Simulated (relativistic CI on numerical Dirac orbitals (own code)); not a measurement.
What each ingredient does to the levels of Fl¹⁰⁶⁺

Base calculation: Dirac-Coulomb-Breit CI, orbitals from a KLI potential per configuration, model QED, unscaled Slater integrals.

Configuration list (outside the closed core 1s2): 2s²2p⁴, 2s2p⁵, 2p⁶, 2s²2p³3s, 2s²2p³3p, 2s²2p³3d, 2p⁵3s, 2s2p⁴3s, 2p⁵3p, 2s²2p³4s, 2p⁵3d, 2s²2p³4p, 2s2p⁴3p, 2s²2p²3s², 2s²2p³4d, 2s²2p³4f. Levels of other configurations are missing.

Variants: (1) non-relativistic limit. Shifts of the energy above 2s²2p⁴ ³P2, in eV, for the lowest level and the first level of each name with at least 55 % of one term (blank where a level changes its place among those of its configuration and J or its character, or is not in the variant):

```csv
Level,Base,Δ(1)
2s²2p⁴ ³P2,0.0,0.0
2s²2p⁴ ¹S0,122.4,
2s²2p⁴ ³P1,12308.0,-12308.0
2s²2p⁴ ¹D2,12316.0,-12252.6
2s2p⁵ ³P°2,13039.0,-12529.7
2s2p⁵ ¹P°1,13209.9,
2s²2p³3p ³P0,23151.6,-552.7
2s²2p³3d ³P°0,23280.6,
2s²2p⁴ ³P0,24778.1,
2s2p⁵ ³P°0,25416.4,-24907.1
2s2p⁵ ³P°1,25455.3,
2p⁶ ¹S0,26339.1,-25147.7
2s²2p³4p ³P0,31287.5,
2s²2p³4d ³P°0,31340.4,
2s²2p³3s ³D°3,31567.3,-9052.8
2s²2p³3s ³S°1,31580.9,
2s²2p³3s ¹D°2,31589.9,-9056.5
2s²2p³4f ³D1,31659.3,
2s²2p³3s ³P°0,31696.5,-9134.8
2s²2p³3s ³P°1,31697.3,-9135.6
2s²2p³3p ³D1,31891.6,-9234.2
```

At this charge energies of transitions that change n are usually good to better than 1 %, and those within a shell (Δn = 0) to a few per cent.

Ionisation energy from the two ground configurations alone: base 41610.1 eV.

LS names give the leading component of a level, which can be under half, so a name can repeat, a term be missing and a line seem to break the LS rules.

Run times: of two timed runs behind this, the shorter needed 0.27 s of wall time and the longer 1.1 s, on one thread (processor not recorded).
